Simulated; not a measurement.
Consider the hydrogenolysis of a B–Cl bond: `OB(Cl)CF` + H₂ → `OBCF` + HCl.

Gas-phase electronic energies from the program, PBE0-D4/def2-TZVP geometries. CCSD(T)/CBS adds triple-zeta CCSD(T) − MP2 to the extrapolated MP2 energy (def2 sets, frozen cores). This one scheme is used for every species. Functionals use def2-TZVPP. One conformer a species, not always the lowest.

Task: Is it downhill or uphill in electronic energy at CCSD(T)/CBS, and by how much? (Estimate.)

Result: the program gave: Uphill: ΔE = +61.9 kJ/mol.

Task: What do these levels give: BLYP-D4, B97M-V, r2SCAN0-D4, B2PLYP, PBE, revPBE, BLYP, RPA@PBE/def2-TZVPP, HF/def2-SVP, SCS-MP2/def2-TZVPP, MP2/def2-QZVPP, SCS-MP2/def2-QZVPP? (Best estimate.)

Result: The calculation gave: BLYP-D4 66.0, B97M-V 68.8, r2SCAN0-D4 67.8, B2PLYP 59.4, PBE 63.9, revPBE 60.4, BLYP 55.5, RPA@PBE/def2-TZVPP 56.5, HF/def2-SVP 46.5, SCS-MP2/def2-TZVPP 61.3, MP2/def2-QZVPP 69.4, SCS-MP2/def2-QZVPP 61.8 kJ/mol.

Largest T1 diagnostic among the species: 0.012.

From BLYP to BHLYP (50 % exact exchange), in def2-TZVPP and without D4, ΔE moves by −3.6 kJ/mol. The D4 term adds +8.0 kJ/mol with B3LYP and +4.2 kJ/mol with PBE0; it sums over pairs of atoms, weighted by their polarisabilities, and B3LYP, whose exchange is more repulsive, gets the larger term. In def2-TZVPP, CCSD(T) changes the Hartree–Fock value by +18.0 kJ/mol (the triples alone add +5.3 kJ/mol) and MP2 changes it by +26.1 kJ/mol.

B3LYP here is the variant with VWN-RPA as its local correlation; programs differ in this.

Wall-clock times of runs on species here (2 to 8 atoms): CCSD(T)/def2-QZVPP single point (2 runs), 0.15 to 0.95 s each; PBE0-D4/def2-TZVPP single point (4 runs), 0.05 to 3 s each; PBE0-D4/def2-TZVP relaxation (4 runs), 0.15 to 34 s each; PBE0-D4/def2-TZVP vibrational analysis (4 runs), 0.15 s to 2 min each. They ran on 2 threads of Arm Neoverse V1 or Arm Neoverse V2 (where recorded). Some hosts were shared, so the times are rough. The program was a development build.
